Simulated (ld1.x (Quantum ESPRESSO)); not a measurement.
# Sn: PAW pseudisation with PBE, scalar-relativistic reference atom.

| Item | Value |
| --- | --- |
| Element | Sn (Z = 50) |
| Generator | ld1.x (Quantum ESPRESSO) 7.5 |
| Type | PAW |
| Functional | PBE |
| Relativity | scalar-relativistic |
| Frozen core | [Ar] 3d10 4s2 |
| Valence charge | 20 |
| Reference configuration | 4p6 4d10 5s2 5p2 |
| Partial waves | 5s (bound): rcut 1.80, rcutus 2.35 bohr; 5s channel at -0.2 Ry: rcut 1.80, rcutus 2.35 bohr; 4p (bound): rcut 1.25, rcutus 1.65 bohr; 5p (bound): rcut 1.25, rcutus 1.65 bohr; 4d (bound): rcut 1.25, rcutus 1.60 bohr; 4d channel at -1.6 Ry: rcut 1.25, rcutus 1.60 bohr |
| Local potential | all-electron potential smoothed inside 1.35 bohr (lloc = -1) |
| Core correction | Bessel-smoothed model core, default radius (core density twice the valence density) |
| Augmentation charge | PSQ, inside the norm-conserving radii |

All-electron outer shells of the reference configuration (PBE, scalar-relativistic, ld1.x):

```csv
shell,level (eV),outermost node (bohr),outermost maximum (bohr)
3d,-473.43,–,0.25
4s,-133.93,0.40,0.74
4p,-89.70,0.41,0.79
4d,-25.84,0.39,0.88
5s,-10.55,0.98,2.01
5p,-3.69,1.09,2.55
```

Question: Is a potential produced?

Answer: No. ld1.x (Quantum ESPRESSO) 7.5 stopped with "new_paw_hamiltonian: negative rho": the spherical valence density built from the smooth waves and the augmentation charge turned negative at some radius.

Timing: the run behind this lasted 0.14 s of wall time on one thread (processor not recorded).
